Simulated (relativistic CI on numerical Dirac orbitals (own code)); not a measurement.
# Sensitivity of the levels of Lr62+ to α and to the nuclear radius

Computed by Dirac-Coulomb-Breit CI, orbitals from a KLI potential per configuration, derivatives by finite differences, unscaled Slater integrals, QED left out (own radial code, finite nucleus).

Configurations in the expansion (outside the closed core [Ar] 3d10): 4s2 4p6 4d5, 4s2 4p6 4d4 4f, 4s2 4p4 4d7, 4s 4p6 4d6, 4p6 4d7, 4s2 4p6 4d4 5s, 4s2 4p6 4d3 5s2, 4p6 4d5 5s2. Levels of other configurations are missing.

With x = (α/α₀)² − 1 an excitation energy changes as ω = ω₀ + qx; K = 2q/ω₀ is the relative enhancement. Terms are leading LS components, so labels can repeat. The field-shift factor is F = δν/δ⟨r²⟩ for the transition from the lowest level.

Lowest level 4s2 4p6 4d5 2D_5/2.

| Level | ω₀ (cm⁻¹) | q (cm⁻¹) | K | F (GHz/fm²) |
| --- | --- | --- | --- | --- |
| 4s2 4p6 4d5 6S_5/2 | 757117 | 863000 | 2.28 | 130 |
| 4s2 4p6 4d5 4G_7/2 | 816981 | 857900 | 2.1 | 131 |
| 4s2 4p6 4d5 4D_3/2 | 823893 | 862300 | 2.09 | 128 |
| 4s2 4p6 4d5 2H_11/2 | 830477 | 852000 | 2.05 | 135 |
| 4s2 4p6 4d5 2G_9/2 | 857469 | 858300 | 2 | 133 |
| 4s2 4p6 4d5 2D_5/2 | 876096 | 863100 | 1.97 | 131 |
| 4s2 4p6 4d5 2F_7/2 | 896979 | 860800 | 1.92 | 130 |
| 4s2 4p6 4d5 2S_1/2 | 900730 | 875200 | 1.94 | 128 |
| 4s2 4p6 4d5 2D_3/2 | 992672 | 875300 | 1.76 | 136 |
| 4s2 4p6 4d5 6S_5/2 | 1563365 | 1.723e+06 | 2.2 | 257 |
| 4s2 4p6 4d5 4D_7/2 | 1614517 | 1.723e+06 | 2.13 | 258 |
| 4s2 4p6 4d5 4G_11/2 | 1622872 | 1.716e+06 | 2.11 | 263 |
| 4s2 4p6 4d5 4G_9/2 | 1629835 | 1.719e+06 | 2.11 | 259 |

At this charge energies of transitions that change n are usually good to better than 1 %, and those within a shell (Δn = 0) to a few per cent.
